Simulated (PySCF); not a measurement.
Mean polarisability (bohr³) of eight silicon and germanium compounds: PBE beside r2SCAN, computed with PySCF for isolated molecules in the bases named; differences from unrounded values. The eight are the first of their class met in an unordered collection, after screening for sound electronic states; none was chosen by its value. Each molecule has one DFT geometry for both levels.

| molecule | basis | r2SCAN | PBE | difference |
|---|---|---|---|---|
| C₂H₈BClSi, SMILES CB(C)[SiH2]Cl | def2-TZVP | 78.8 | 81.2 | 2.4 |
| C₂H₈ClNSi, SMILES [Si](C)(N)(Cl)C | def2-TZVP | 68.7 | 70.8 | 2.1 |
| Si(H)2(Me)(NHMe) (C2H9NSi), SMILES CN[SiH2]C | def2-TZVP | 60.2 | 62.0 | 1.8 |
| H7NO2Si2, SMILES N[Si](O)(O)[SiH3] | def2-TZVP | 69.7 | 72.5 | 2.8 |
| Si(CCH)(Me)(OH)2 (C3H6O2Si), SMILES C#C[Si](C)(O)O | def2-TZVP | 63.0 | 65.0 | 2.0 |
| C2H9FOSi2, SMILES O[Si@H]([C@@H]([SiH3])F)C | def2-TZVP | 80.6 | 83.4 | 2.7 |
| C3H9NSi, SMILES C/N=C/[SiH2]C | def2-TZVP | 75.0 | 77.1 | 2.1 |
| C2H6N2OSi, SMILES N[Si@@H]1COC=N1 | def2-TZVP | 62.9 | 64.8 | 2.0 |

PBE lies below r2SCAN in 0 and above it in 8 of the eight; the mean signed difference is 2.2 and the largest 2.8 bohr³.
